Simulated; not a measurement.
Neutral palladium, 46 electrons, occupied as [Kr] 4d10. Method: non-relativistic Kohn-Sham, SCAN, spin-unpolarised, spherical densities, point nucleus; meta-GGA in the generalised Kohn-Sham scheme; relativity is left out, which matters for an element this heavy; computed with a radial shooting solver on a logarithmic mesh with Libxc functionals.

Unscreened Slater integrals over Kohn-Sham orbitals (hartree).

integral      value
F0(4d,4d)   0.59309
F2(4d,4d)   0.28339
F4(4d,4d)   0.18173
F0(4d,4p)   0.69352
F2(4d,4p)   0.32988
G1(4d,4p)   0.41133
G3(4d,4p)   0.24920
F0(4d,4s)   0.71177
G2(4d,4s)   0.30168
F0(4d,3d)   0.83147
F2(4d,3d)   0.14644
F4(4d,3d)  0.062711
G0(4d,3d)  0.044769
G2(4d,3d)  0.051441
G4(4d,3d)  0.039032
F0(4p,4p)   0.84957
F2(4p,4p)   0.44554
F0(4p,4s)   0.88137
G1(4p,4s)   0.60135
F0(4p,3d)    1.1047
F2(4p,3d)   0.25314
G1(4p,3d)  0.079032
G3(4p,3d)  0.076919
F0(4s,4s)   0.91721
F0(4s,3d)    1.1745
G2(4s,3d)  0.088972
F0(3d,3d)    2.5447
F2(3d,3d)    1.2674
F4(3d,3d)   0.80848

The run behind this took 0.12 s of wall time on one thread (processor not recorded).
